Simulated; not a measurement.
Task: These are the eigenvalues of the occupied orbitals of an atom or ion with whole-number occupations (eV). All-electron calculation, Dirac Kohn-Sham, BLYP, spin-unpolarised, spherical densities, finite nucleus; Fermi nuclear charge, rms radius of each element as measured or else 0.836 A^(1/3) + 0.57 fm. Program: a radial shooting solver on a logarithmic mesh with Libxc functionals.

orbital  eigenvalue
1s1/2     -101869.4
2s1/2     -19223.70
2p1/2     -18546.67
2p3/2     -15634.14
3s1/2     -5279.358
3p1/2     -4969.365
3p3/2     -4306.533
3d3/2     -3801.510
3d5/2     -3662.984
4s1/2     -1801.709
4p1/2     -1663.405
4p3/2     -1492.090
4d3/2     -1267.282
4d5/2     -1234.765
4f5/2     -940.3638
4f7/2     -932.0190

Which element is it, and in what charge state? The configuration may be excited. Open shells, if any, fill j = l - 1/2 first.

Result: Z = 87, francium, charge +27: Fr27+ in [Kr] 4d10 4f14. The list shows which subshells hold electrons but not how many an open one holds; the 1s level, -3743.6 hartree, gives Z - s = 86.5 by -(Z - s)^2/2, which with screening and relativity narrows Z to a few neighbours, and the depths of the outer levels then fix element, charge and occupations together.

Cost: the run behind this needed 0.16 s on one thread (processor not recorded).
